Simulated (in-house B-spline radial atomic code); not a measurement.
Cu²²⁺. Computed with a B-spline radial atomic code. Model: all-electron spherical atom, spin shells full or empty, radial basis limit, no spin-orbit coupling: exact exchange with a local potential (Slater, KLI or optimised effective potential, whose far tail is KLI's), no correlation.

Exchange potential has not reached -1/r at the last radius.

The run also made RPA and GW results, which its time includes.

The Slater potential averages the orbital exchange potentials with the orbital densities as weights, KLI adds orbital constants, and the optimised effective potential minimises the exact-exchange energy among local potentials. So their energies lie above Hartree-Fock in the order OEP, KLI, Slater. All fall off as −1/r, unlike LDA and GGA exchange.

Command:
```bash
python run_gw.py task.json out
```
Settings (lengths in bohr, energies in hartree):
```
Z                      29
electrons              7
configuration          [He] 2s2 2p3
hamiltonian            nr
method                 slater
lmax                   9
spin_polarised         True
box_radius             3.81
intervals              63
```

Time taken, with all properties: 2.3 s on 1 thread of Arm Neoverse N1, on a shared host.

Given: hamiltonian non-relativistic; mean-field start Slater potential.

Computed: energy above Hartree-Fock 25.277 millihartree; virial ratio -E/T less 1 -0.006158.

| radius (bohr) | r times exchange potential up (hartree bohr) | r times exchange potential down (hartree bohr) |
| --- | --- | --- |
| 0.00172 | -0.051177 | -0.051168 |
| 0.00203 | -0.060362 | -0.060352 |
| 0.00239 | ? | ? |
| 0.00282 | -0.083687 | -0.083671 |
| 0.00332 | -0.098369 | -0.098348 |
| 0.00392 | -0.1159 | -0.11587 |
| 0.00462 | -0.1362 | -0.13616 |
| 0.00544 | -0.15976 | -0.15971 |
| 0.00641 | -0.18727 | -0.1872 |
| 0.00755 | -0.21905 | -0.21895 |
| 0.0089 | -0.25584 | -0.2557 |
| 0.0105 | -0.29816 | -0.29796 |
| 0.0124 | -0.34646 | -0.34617 |
| 0.0146 | -0.39958 | -0.39917 |
| 0.0172 | -0.45837 | -0.45781 |
| 0.0202 | -0.52072 | -0.52003 |
| 0.0238 | -0.58787 | -0.58714 |
| 0.0281 | -0.65748 | -0.65709 |
| 0.0331 | -0.72477 | -0.72566 |
| 0.039 | -0.78691 | -0.79119 |
| 0.046 | -0.83902 | -0.85088 |
| 0.0542 | -0.87479 | -0.90068 |
| 0.0638 | -0.89084 | -0.93586 |
| 0.0752 | -0.89328 | -0.94591 |
| 0.0886 | ? | ? |
| 0.104 | -0.9512 | -0.80724 |
| 0.123 | -1.0428 | -0.71441 |
| 0.145 | -1.1568 | -0.71827 |
| 0.171 | -1.2691 | -0.78084 |
| 0.201 | -1.3558 | -0.8518 |
| 0.237 | -1.4061 | -0.91292 |
| 0.28 | -1.4144 | -0.95633 |
| 0.329 | -1.389 | -0.98115 |
| 0.388 | -1.3433 | -0.99355 |
| 0.457 | -1.292 | -0.99826 |
| 0.539 | -1.2435 | -0.99966 |
| 0.635 | -1.2021 | -0.99995 |

Task: What belongs in the row 0.00239?

Result: r times exchange potential up (hartree bohr): -0.07101; r times exchange potential down (hartree bohr): -0.070997.

Task: What belongs in the row 0.0886?

Result: r times exchange potential up (hartree bohr): -0.90477; r times exchange potential down (hartree bohr): -0.9069.

| occupied | level (hartree) | Hartree-Fock level (hartree) |
| --- | --- | --- |
| 1s up | -372.21 | -373.99 |
| 1s down | ? | ? |
| 2s up | -79.153 | -79.257 |
| 2s down | -77.156 | -76.824 |
| 2p up | -75.949 | -75.446 |

Task: What belongs in the row 1s down?

Result: level (hartree): -372.25; Hartree-Fock level (hartree): -372.82.

| empty | level (hartree) |
| --- | --- |
| 2p down | -74.018 |
| 3s up | -32.99 |
| 3s down | -32.321 |
| 3p up | -31.978 |
| 3p down | -31.32 |
| 3d up | ? |
| 3d down | -29.777 |
| 4s up | ? |
| 4s down | -17.727 |
| 4p up | -17.582 |
| 4p down | -17.31 |
| 4d up | -17.095 |
| 4f up | -16.855 |
| 4d down | -16.719 |

Task: What belongs in the row 3d up?

Result: level (hartree): -30.743.

Task: What belongs in the row 4s up?

Result: level (hartree): -18.005.

The highest level, 2p up, differs from Hartree-Fock by -14 eV and the deepest, 1s down, by +15.4 eV: the Slater potential lacks the response part and is deeper than the optimised one throughout, so the top level comes too deep.
